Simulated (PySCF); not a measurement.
Input of a run (PBE0-D3(BJ)/def2-SVP geometry optimisation, gas phase, def2 core potentials past Kr (PySCF 2.14.0)), started from GFN2-xTB:
```
{"job": {"xc": "PBE0", "basis": "def2-SVP", "d3": "d3bj", "grid": 1, "maxiter": 30, "shake": 0.03, "kind": "geom"}, "charge": 0, "multiplicity": 1}
W      0.061730    -0.077160     0.012250
C     -0.027310    -0.016710     2.003520
O     -0.078710    -0.011510     3.120960
C      0.109490     0.010360    -2.021220
O      0.007440    -0.012110    -3.178930
C      1.999270     0.022910    -0.001240
O      3.176500     0.007520     0.008260
C     -1.963570     0.007180    -0.022930
O     -3.152110     0.001310     0.046090
C     -0.017730     2.002610     0.033030
O     -0.043900     3.137830     0.032020
C      0.028220    -2.007730     0.018730
O     -0.068680    -3.116640    -0.028340
```

Output (energies in Eh, forces in Eh/bohr):
```
step   0  E = -745.93020261  max force = 0.122604
step   1  E = -745.96340864  max force = 0.025548
step   2  E = -745.96498391  max force = 0.011963
step   3  E = -745.96556851  max force = 0.006099
step   4  E = -745.96576063  max force = 0.002925
step   5  E = -745.96579868  max force = 0.000568
step   6  E = -745.96581711  max force = 0.000522
step   7  E = -745.96581877  max force = 0.000371
optimisation converged
```

Summarise the run.

The energy falls by 22.3 kcal/mol over 8 energy and gradient evaluations, the largest force component goes from 0.1226 to 3.7e-04 Eh/bohr, and the atoms move by 0.089 Å rms after alignment. The bond that changes most is W1–C12 (ends: tungsten bonded to 6 C; carbon bonded to O and W), which lengthens by 0.142 Å. Bonds longer at the end by more than 0.005 Å: 8 of 12; shorter: 4. Among the angles that change most is W1–C4–O5, from 172.7° to 179.9°. The energy never rose by more than 1e-6 Eh on the way. The first step brought 93 % of the lowering.

What are the final bond lengths?

W1–C2 2.072 Å, W1–C4 2.072 Å, W1–C6 2.073 Å, W1–C8 2.072 Å, W1–C10 2.072 Å, W1–C12 2.073 Å, C2–O3 1.142 Å, C4–O5 1.142 Å, C6–O7 1.142 Å, C8–O9 1.142 Å, C10–O11 1.142 Å, C12–O13 1.142 Å. Numbering counts from 1 in the input's order; the species is `[O+]#[C-]->[W](<-[C-]#[O+])(<-[C-]#[O+])(<-[C-]#[O+])(<-[C-]#[O+])<-[C-]#[O+]` (W(CO)6).

The run used 200 basis functions and 68 SCF cycles in all. On 2 threads, AMD EPYC 7R43 (x86_64), shared host with 256 logical CPUs at a one-minute load of 59, this took 1.9 min wall, 4.7 min CPU and 1.2 GiB of memory at its peak.

No PBE0-D3(BJ)/def2-SVP frequencies stand behind this structure, so it isn't proved a minimum.
